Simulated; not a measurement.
The inner images of a band of CH$_{6}$BClS (10 atoms, charge 0, multiplicity 1) are given out of order.

These are results of RKS PBE/def2-SVP, not measurements.

Image 0:

```xyz
10
Properties=species:S:1:pos:R:3
B 0.131 0.093 0.220
Cl 0.218 -0.829 1.814
C 1.413 -0.010 -0.722
H 1.456 -1.048 -1.118
H 1.366 0.663 -1.604
H 2.374 0.164 -0.193
H -0.978 0.052 -0.297
S 0.047 2.161 0.787
H 1.102 2.207 1.655
H -0.845 2.024 1.811
```

Image 8:

```xyz
10
Properties=species:S:1:pos:R:3
B 0.105 0.909 -0.366
Cl -0.374 -0.933 2.682
C 1.420 0.157 -0.749
H 1.360 -0.856 -0.289
H 1.474 -0.020 -1.844
H 2.361 0.630 -0.407
H -0.981 0.592 -0.814
S -0.017 2.290 0.788
H 1.304 2.408 1.119
H -0.369 0.299 2.233
```

Problem. Put them in order from the first end to the last, with their energies above the first end.
A.
```xyz
10
Properties=species:S:1:pos:R:3
B 0.024 0.435 0.044
Cl -0.072 -0.583 2.011
C 1.388 0.052 -0.645
H 1.425 -1.024 -0.908
H 1.471 0.621 -1.598
H 2.284 0.290 -0.036
H -1.059 0.131 -0.412
S -0.144 2.214 0.832
H 1.180 2.430 1.088
H -0.212 0.911 1.975
```
B.
```xyz
10
Properties=species:S:1:pos:R:3
B 0.085 0.832 -0.331
Cl -0.307 -0.838 2.771
C 1.418 0.131 -0.742
H 1.334 -0.965 -0.575
H 1.552 0.247 -1.842
H 2.334 0.500 -0.239
H -0.998 0.461 -0.743
S -0.059 2.281 0.736
H 1.263 2.453 1.040
H -0.338 0.376 2.278
```
C.
```xyz
10
Properties=species:S:1:pos:R:3
B 0.033 0.634 -0.128
Cl -0.128 -0.669 2.294
C 1.391 0.067 -0.656
H 1.369 -1.018 -0.876
H 1.550 0.588 -1.630
H 2.272 0.292 -0.022
H -1.054 0.205 -0.457
S -0.113 2.267 0.717
H 1.207 2.463 1.013
H -0.242 0.650 2.097
```
D.
```xyz
10
Properties=species:S:1:pos:R:3
B 0.019 0.250 0.125
Cl -0.065 -0.703 1.817
C 1.388 0.042 -0.644
H 1.451 -1.028 -0.934
H 1.462 0.636 -1.579
H 2.283 0.258 -0.021
H -1.051 0.153 -0.448
S -0.141 2.196 0.912
H 1.188 2.410 1.150
H -0.250 1.263 1.976
```
E.
```xyz
10
Properties=species:S:1:pos:R:3
B 0.034 0.125 0.145
Cl -0.028 -0.833 1.736
C 1.401 0.019 -0.657
H 1.503 -1.034 -1.000
H 1.441 0.658 -1.563
H 2.295 0.230 -0.031
H -1.030 0.108 -0.455
S -0.116 2.185 0.872
H 1.189 2.388 1.220
H -0.402 1.630 2.086
```
F.
```xyz
10
Properties=species:S:1:pos:R:3
B 0.077 0.087 0.185
Cl 0.089 -0.858 1.768
C 1.410 0.005 -0.684
H 1.501 -1.033 -1.070
H 1.407 0.674 -1.570
H 2.332 0.200 -0.094
H -1.006 0.053 -0.383
S -0.047 2.158 0.802
H 1.172 2.299 1.401
H -0.651 1.892 1.996
```
G.
```xyz
10
Properties=species:S:1:pos:R:3
B 0.048 0.753 -0.255
Cl -0.180 -0.774 2.617
C 1.397 0.093 -0.687
H 1.318 -1.009 -0.767
H 1.605 0.459 -1.720
H 2.273 0.353 -0.062
H -1.037 0.335 -0.607
S -0.097 2.296 0.684
H 1.226 2.504 0.956
H -0.268 0.467 2.193
```

Solution. F (+0.02 eV), E (+0.07 eV), D (+0.26 eV), A (+0.54 eV), C (+0.30 eV), G (+0.17 eV), B (+0.14 eV).

The run took 3 min on 2 threads of Intel(R) Xeon(R) Platinum 8259CL CPU @ 2.50GHz (Skylake/Cascade Lake) (shared host), peak memory 0.16 GiB.
